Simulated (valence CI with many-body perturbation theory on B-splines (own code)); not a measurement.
## Questions on Fl10+

Level of theory: configuration interaction combined with many-body perturbation theory (CI+MBPT): four valence electrons over a frozen Dirac-Fock core [Rn] 5f14, a basis of 7 s, 7 p, 8 d, 6 f, 4 g, 1 h functions for each j, with the one-electron correlation potential Σ1 (screened to all orders), the two-electron term Σ2, the three-electron term Σ3, Breit, model QED; selected single and double excitations, second order for the rest, scaled by the run's own slope (own B-spline code, finite nucleus).

No measured spectrum was set against this ion. As an estimate, terms of the open shell hold to 2 to 4 % of their energy, and close levels can change places. Only levels of the ground parity were solved; by the run's estimate the other parity begins above the list, which can be wrong where configurations are misplaced. The start configuration was taken from a lighter ion of the sequence.

Levels are named by their leading jj configuration (3d3/2^4 stands for four electrons in 3d with j = 3/2), which in mixed levels can hold well under half, so a name can repeat and another be missing.

Rates and lifetimes use the calculated energies. Strong lines usually hold to 10 to 20 %, long lifetimes can be off by a factor of two.

Q: What is the ground level?

A: (6d3/2^4) J=0, composition 58 % 6d4 3P + 30 % 6d4 5D + 12 % 6d4 1S.

Q: How well does LS coupling describe the low levels?

A: Among the lowest 20 levels the leading LS term, summed over configurations, holds 47 % on average. For single configurations the figures are 47 % in LS and 93 % in jj coupling. Terms mix most in the J = 3 level at 6.996 eV, where the leading one holds 28 %.

Q: What is the ionisation energy?

A: 161.1 eV.

Time and hardware: the calculation behind this took 2 min (wall time) on one thread of Arm Neoverse V1. The host was shared, so the time is rough.
